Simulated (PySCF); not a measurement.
Method used: delta-SCF UKS SCAN, pcX-2 on the ionised atom, pcseg-1 elsewhere, spin-free X2C (PySCF). Geometries: PBE0-D3(BJ)/def2-SVP; isolated species, one conformer each. Values against the vacuum level.

Task: Order these sites by rising C 1s binding energy.
A. C3 in `[CH:1]#[C:2][C:3](=[CH2:4])[Cl:5]`
B. C2 in `[BH3-:1][CH:2]1[CH2:3][CH2:4][CH2:5]1`
C. C2 in `[CH:1]#[C:2][C:3](=[CH2:4])[N:5]=[CH2:6]`
D. C2 in `[CH2:1]=[CH:2][CH2:3][NH:4][GeH2:5][CH3:6]`

Result: B (284.42 eV), D (290.25 eV), C (290.89 eV), A (292.95 eV).

From the lowest up, the atoms are bonded to: 2 C, H and B in a species of charge -1 (284.42); C (double bond), C and H (290.25); C (triple bond) and C (290.89); Cl, C (double bond) and C (292.95).

Task: Rank by computed B 1s binding energy, lowest first.
A. B2 in `[Br:1][BH-:2]1[NH2+:3][BH2-:4][NH2+:5]1`
B. Boron in `C1CCC1[BH3-]`
C. Boron in `CB[AsH2]`

Result: B (187.41 eV), C (195.79 eV), A (196.72 eV).

The highest is bonded to 2 N, Br and H, the lowest to C and 3 H in a species of charge -1; the range is 9.31 eV.

Task: Order these sites by rising N 1s binding energy.
A. Nitrogen in `Br[BH-]1[NH2+][BH2-][NH2+]1`
B. Nitrogen in `C=CC[NH][GeH2][CH3]`
C. Nitrogen in `C#CC(N=C)=C`

Result: B (403.98 eV), C (405.14 eV), A (406.38 eV).

The highest is bonded to 2 H and 2 B, the lowest to C, H and Ge; the range is 2.40 eV.

4 of these hole states are spin-contaminated (⟨S²⟩ up to 0.97, against 0.75; counted from 0.85) and less certain. The basis sets have no added diffuse functions, a weakness for anions.

Time and hardware: 6 timed runs behind this (inputs of 8 to 17 atoms) took 8.5 to 69 s of wall time each (median 26 s), on one thread (processor not recorded).
